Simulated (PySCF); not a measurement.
# How the electrostatic solvation energy scales with the dielectric constant

System: C2H7MgNO (SMILES C[N](C)[Mg][OH]), singlet, geometry from GFN2-xTB (such geometries of metal compounds can be far from the true shape). Level: M062X/6-31G (PySCF). Sums are taken with unrounded values, so a last digit can differ.

IEF-PCM at a fixed geometry gives E(solvent) - E(gas) = -21.62 kcal/mol in acetonitrile (ε = 35.688). Other solvents: methanol (ε = 32.613), tetrahydrofuran (ε = 7.4257).

Task: Estimate the other solvents by scaling with f(ε) = (ε - 1)/(2ε + 1) (Onsager, for a dipole).

Result: f = 0.4793 for acetonitrile; each estimate is -21.62 × f(ε)/0.4793.
| solvent | f(ε) | estimate (kcal/mol) | IEF-PCM run (kcal/mol) |
|---|---|---|---|
| methanol | 0.4774 | -21.54 | -21.52 |
| tetrahydrofuran | 0.4054 | -18.29 | -17.76 |
The scaling leaves out higher multipoles, the cavity's shape and the solute's polarisation. Cavity and dispersion terms are in neither column.
